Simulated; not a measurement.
Born–Oppenheimer molecular dynamics of ClF$_{2}$GeH$_{3}$O (8 atoms, charge 0, multiplicity 1). It starts at the highest image of a converged band, a first-order saddle point between two minima.

Computed with RKS PBE-D4/def2-SVP.

| Quantity | Value |
| --- | --- |
| ensemble | NVE (velocity Verlet) |
| time step | 0.5 fs |
| steps asked | 200 |
| starting velocities drawn for | 300 K |
| seed | 5369 |

Frames 0.5 fs apart, positions in Å, forces in eV/Å.

Velocities at 90 fs (Å/ps):

```
Ge 0.16 3.44 0.27
O -1.38 -3.31 15.10
H -13.66 -20.05 16.52
F -5.36 2.02 -9.47
Cl 3.66 -2.99 -3.70
H 7.04 7.20 19.45
F -1.10 -6.34 0.47
H 10.15 3.75 4.46
```

```xyz
8
Properties=species:S:1:pos:R:3:forces:R:3 time_fs=90 energy_less_start_eV=-0.316 T=709
Ge 0.155 0.342 -0.081 -0.96 -0.28 0.60
O -0.150 -0.355 2.833 0.76 0.71 1.04
H -0.892 -0.852 3.244 0.46 0.40 0.19
F 1.549 -0.229 -0.923 0.32 -0.04 -0.65
Cl -1.468 1.334 -1.115 0.18 -0.11 -0.35
H -0.447 -0.893 0.619 0.18 0.19 -0.15
F 0.817 1.688 0.777 0.24 0.14 0.45
H 0.354 0.132 3.571 -1.18 -1.01 -1.13
8
Properties=species:S:1:pos:R:3:forces:R:3 time_fs=90.5 energy_less_start_eV=-0.312 T=703
Ge 0.155 0.344 -0.080 -0.98 -0.40 0.56
O -0.150 -0.356 2.841 0.45 0.48 1.08
H -0.898 -0.861 3.252 0.78 0.62 0.06
F 1.546 -0.228 -0.927 0.31 -0.03 -0.64
Cl -1.466 1.332 -1.117 0.16 -0.10 -0.36
H -0.443 -0.889 0.628 0.19 0.21 -0.16
F 0.816 1.685 0.777 0.29 0.24 0.50
H 0.357 0.133 3.571 -1.19 -1.01 -1.05
8
Properties=species:S:1:pos:R:3:forces:R:3 time_fs=91 energy_less_start_eV=-0.314 T=705
Ge 0.155 0.346 -0.080 -0.99 -0.52 0.52
O -0.151 -0.358 2.848 0.14 0.23 0.97
H -0.902 -0.869 3.261 1.01 0.79 -0.03
F 1.544 -0.227 -0.932 0.29 -0.03 -0.63
Cl -1.464 1.331 -1.119 0.14 -0.09 -0.37
H -0.439 -0.885 0.637 0.19 0.21 -0.17
F 0.816 1.682 0.778 0.34 0.33 0.56
H 0.358 0.131 3.570 -1.11 -0.92 -0.85
8
Properties=species:S:1:pos:R:3:forces:R:3 time_fs=91.5 energy_less_start_eV=-0.322 T=716
Ge 0.155 0.347 -0.080 -1.00 -0.63 0.46
O -0.151 -0.359 2.856 -0.18 -0.05 0.72
H -0.904 -0.875 3.269 1.14 0.89 -0.08
F 1.541 -0.226 -0.937 0.28 -0.02 -0.62
Cl -1.462 1.329 -1.121 0.12 -0.08 -0.38
H -0.434 -0.880 0.646 0.18 0.21 -0.18
F 0.815 1.679 0.778 0.39 0.43 0.61
H 0.356 0.127 3.566 -0.93 -0.74 -0.54
8
Properties=species:S:1:pos:R:3:forces:R:3 time_fs=92 energy_less_start_eV=-0.333 T=730
Ge 0.155 0.349 -0.080 -1.00 -0.73 0.40
O -0.152 -0.361 2.864 -0.49 -0.34 0.33
H -0.903 -0.879 3.278 1.17 0.91 -0.09
F 1.539 -0.225 -0.942 0.26 -0.02 -0.61
Cl -1.460 1.328 -1.123 0.10 -0.07 -0.38
H -0.429 -0.875 0.654 0.17 0.20 -0.18
F 0.815 1.676 0.779 0.43 0.53 0.67
H 0.352 0.121 3.561 -0.65 -0.48 -0.13
8
Properties=species:S:1:pos:R:3:forces:R:3 time_fs=92.5 energy_less_start_eV=-0.343 T=741
Ge 0.155 0.351 -0.080 -0.98 -0.82 0.33
O -0.153 -0.362 2.873 -0.77 -0.63 -0.19
H -0.900 -0.881 3.286 1.09 0.86 -0.06
F 1.536 -0.224 -0.947 0.24 -0.01 -0.59
Cl -1.459 1.326 -1.125 0.08 -0.06 -0.39
H -0.423 -0.869 0.662 0.16 0.18 -0.17
F 0.814 1.673 0.779 0.48 0.62 0.72
H 0.346 0.114 3.556 -0.30 -0.14 0.36
8
Properties=species:S:1:pos:R:3:forces:R:3 time_fs=93 energy_less_start_eV=-0.346 T=745
Ge 0.155 0.352 -0.079 -0.96 -0.90 0.25
O -0.153 -0.364 2.881 -0.98 -0.87 -0.78
H -0.894 -0.881 3.294 0.91 0.73 0.02
F 1.534 -0.223 -0.953 0.22 0.00 -0.58
Cl -1.457 1.325 -1.127 0.06 -0.05 -0.40
H -0.417 -0.863 0.670 0.14 0.14 -0.16
F 0.814 1.670 0.780 0.53 0.71 0.77
H 0.340 0.107 3.551 0.10 0.23 0.87
8
Properties=species:S:1:pos:R:3:forces:R:3 time_fs=93.5 energy_less_start_eV=-0.342 T=741
Ge 0.155 0.354 -0.079 -0.94 -0.96 0.17
O -0.154 -0.366 2.889 -1.08 -1.03 -1.38
H -0.885 -0.879 3.302 0.62 0.53 0.15
F 1.531 -0.222 -0.958 0.19 0.01 -0.56
Cl -1.455 1.323 -1.129 0.04 -0.04 -0.41
H -0.411 -0.856 0.677 0.12 0.11 -0.14
F 0.814 1.667 0.780 0.57 0.80 0.82
H 0.334 0.100 3.549 0.48 0.59 1.34
8
Properties=species:S:1:pos:R:3:forces:R:3 time_fs=94 energy_less_start_eV=-0.335 T=733
Ge 0.154 0.355 -0.079 -0.90 -1.02 0.09
O -0.155 -0.368 2.896 -1.00 -1.04 -1.88
H -0.876 -0.876 3.311 0.25 0.26 0.32
F 1.529 -0.221 -0.963 0.16 0.02 -0.54
Cl -1.453 1.322 -1.131 0.02 -0.02 -0.41
H -0.405 -0.850 0.683 0.09 0.06 -0.12
F 0.814 1.664 0.781 0.61 0.88 0.87
H 0.329 0.095 3.550 0.77 0.86 1.67
8
Properties=species:S:1:pos:R:3:forces:R:3 time_fs=94.5 energy_less_start_eV=-0.331 T=728
Ge 0.154 0.357 -0.079 -0.86 -1.07 0.00
O -0.157 -0.370 2.904 -0.72 -0.86 -2.20
H -0.865 -0.872 3.320 -0.17 -0.05 0.53
F 1.526 -0.220 -0.968 0.14 0.04 -0.52
Cl -1.451 1.320 -1.133 0.00 -0.01 -0.42
H -0.398 -0.843 0.690 0.06 0.01 -0.09
F 0.814 1.662 0.782 0.65 0.96 0.91
H 0.326 0.092 3.555 0.91 0.98 1.79
8
Properties=species:S:1:pos:R:3:forces:R:3 time_fs=95 energy_less_start_eV=-0.334 T=731
Ge 0.154 0.358 -0.078 -0.82 -1.11 -0.09
O -0.158 -0.372 2.911 -0.26 -0.50 -2.27
H -0.855 -0.869 3.330 -0.59 -0.35 0.73
F 1.524 -0.219 -0.974 0.11 0.05 -0.49
Cl -1.449 1.319 -1.135 -0.02 0.00 -0.43
H -0.391 -0.836 0.696 0.03 -0.04 -0.06
F 0.814 1.659 0.783 0.69 1.04 0.95
H 0.325 0.091 3.564 0.87 0.92 1.65
8
Properties=species:S:1:pos:R:3:forces:R:3 time_fs=95.5 energy_less_start_eV=-0.343 T=743
Ge 0.154 0.360 -0.078 -0.77 -1.14 -0.17
O -0.159 -0.374 2.918 0.29 -0.04 -2.09
H -0.847 -0.866 3.343 -0.93 -0.60 0.91
F 1.522 -0.218 -0.979 0.07 0.06 -0.47
Cl -1.447 1.317 -1.137 -0.04 0.01 -0.43
H -0.384 -0.829 0.702 0.00 -0.10 -0.03
F 0.814 1.657 0.785 0.72 1.10 0.98
H 0.326 0.092 3.577 0.66 0.71 1.29
```

Of the whole run (100 fs, mean temperature of the second half 597 K): The conserved energy stayed within 0.13 meV per atom of its start (net change 0.05 meV per atom), so the integration is sound. The kinetic energy rose, since the run started high on the potential surface and went downhill. It ends in pieces (ClF2GeH + H2O), so much of that is their flight and rotation, not heat. A run of 0.1 ps of so small a system gives no equilibrium averages. The orbitals stay closed-shell, which can raise the energy where a bond breaks towards radicals; this wasn't checked here.

The run took 4.8 min on 2 threads of Arm Neoverse V2, with other jobs on the host, peak memory 0.15 GiB.
